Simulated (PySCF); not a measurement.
C2H9GaOSi

The system: C2H9GaOSi, a small molecule; neutral, singlet. The structure, one conformer, was relaxed in the gas phase by PBE0-D3(BJ)/def2-SVP. No frequency run checks that it is a minimum.

SMILES: [CH3][Ga]([CH3])[O][SiH3]

Coordinates in Å:
```
Si1     0.035    2.244    1.527
O2     -0.003    0.898    0.602
Ga3    -0.015   -0.585   -0.404
C4      0.491   -0.286   -2.270
C5     -0.529   -2.193    0.585
H6     -1.330    2.576    2.049
H7      0.525    3.429    0.750
H8      0.947    2.064    2.702
H9      0.967   -1.172   -2.716
H10    -0.409   -0.054   -2.863
H11     1.174    0.572   -2.348
H12    -1.408   -1.984    1.213
H13    -0.748   -3.046   -0.072
H14     0.296   -2.479    1.259
```

Shieldings: GIAO PBE0/pcSseg-1. Shifts are against computed references at the same level: C TMS (σ 184.4 ppm), H TMS (σ 31.27 ppm), Si TMS (σ 352.0 ppm). Core levels by delta-SCF with SCAN, pcX-2 on the ionised atom and pcseg-1 elsewhere, spin-free X2C (2p3/2 is the spin-free 2p value less a third of a first-order spin-orbit splitting); from the vacuum level, for chosen atoms.

Problem. Give the shieldings and core levels atom by atom.

Solution. 
| atoms | bonded to | σ (ppm) | δ (ppm) | core level (eV) |
| --- | --- | --- | --- | --- |
| Si1 | 1 O + 3 H | 398.3 | -46.3 | 2p3/2 106.78 |
| O2 | 1 Ga + 1 Si | 260.8 | - | 1s 536.57 |
| Ga3 | 2 C + 1 O | 1239.3 | - | - |
| C4 | 1 Ga + 3 H | 188.2 | -3.8 | 1s 290.06 |
| C5 | 1 Ga + 3 H | 188.3 | -3.9 | 1s 290.06 |
| H6 H7 H8 | 1 Si | 26.07 | 5.20 | - |
| H9 H10 H11 | 1 C | 31.17 | 0.10 | - |
| H12 H13 H14 | 1 C | 31.19 | 0.08 | - |

Values are those of this one static structure, with the three H of a rotating XH3 group averaged; atoms that internal rotation interchanges would show their mean in an NMR spectrum.

Problem. By CAM-B3LYP/def2-SVPD (TDDFT singlets, Tamm-Dancoff triplets, ionisation by delta-SCF), where does absorption start, and what does vertical ionisation take?

Solution. The first singlet with intensity lies at 6.45 eV (f 0.099); what lies below it is dark. The lowest singlet lies at 5.67 eV (f 0.000), the strongest of the first 6 at 6.45 eV (f 0.099), the lowest triplet at 5.42 eV; vertical ionisation takes 9.62 eV.

Shieldings and excitations lack spin-orbit coupling, which matters at and next to atoms heavier than Zn.

Timing: 3 timed runs behind this (inputs of 14 atoms) took 32 s to 4.1 min of wall time each, on one thread of Arm Neoverse N1. Among them: PBE0/pcSseg-1 NMR shielding, 32 s; TDDFT CAM-B3LYP/def2-SVPD, 4.1 min. The times give a sense of scale, and aren't a controlled comparison. The hosts were shared with other jobs.
